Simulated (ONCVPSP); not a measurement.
## Ranking ONCV potentials for Pu

All share these settings but for the change named:

Pu (Z = 94), optimised norm-conserving Vanderbilt (ONCV), made with ONCVPSP 4.0.1 (BLYP, scalar-relativistic). Core [Xe] 4f14 5d10, reference 5f5.5 6s2 6p6 6d0.5 7s2. Waves: 6s+7s: rc 2.70 bohr, ncon 4, nbas 9, qcut 4.6 1/bohr, 2 projectors; 6p: rc 2.80 bohr, ncon 4, nbas 7, qcut 3.9 1/bohr, 2 projectors, debl 0.6 Ha; 6d: rc 3.25 bohr, ncon 4, nbas 9, qcut 3.8 1/bohr, 2 projectors, debl 0.8 Ha; 5f: rc 1.65 bohr, ncon 4, nbas 8, qcut 10.2 1/bohr, 2 projectors, debl 3.3 Ha. Local part: polynomial inside 1.60 bohr (lpopt 5, dvloc0 6 Ha). Core correction: none.

In the p channel the program set the typed energies aside and used -0.857, 0.250 Ha.

Test errors are all-electron minus pseudo excitation energies from the reference, over 5f6 6s2 6p6 6d0 7s2; 5f6 6s2 6p6 6d0 7s1; 5f6 6s2 6p6 6d0 7s0; 5f7 6s2 6p6 6d0 7s0. None of these files shows a bound ghost.

The base gives 17.5 meV.

Of 6 variants that were run, those that failed, showed a ghost or another fault, or gave nearly equal values are left out.

A variant can come out equal or close to the base, since the largest error may sit in a test that the change hardly touches while other tests move.

Question: Rank these variants by their largest absolute test error, smallest first.
A. d: rc 4.7
B. d: rc 4.18
C. d: rc 2.8

Answer: C (17.5 meV), B (23.2 meV), A (28.3 meV).

Time and hardware: 4 timed runs behind this took 5.7 to 6.3 s of wall time each, on one thread (processor not recorded).
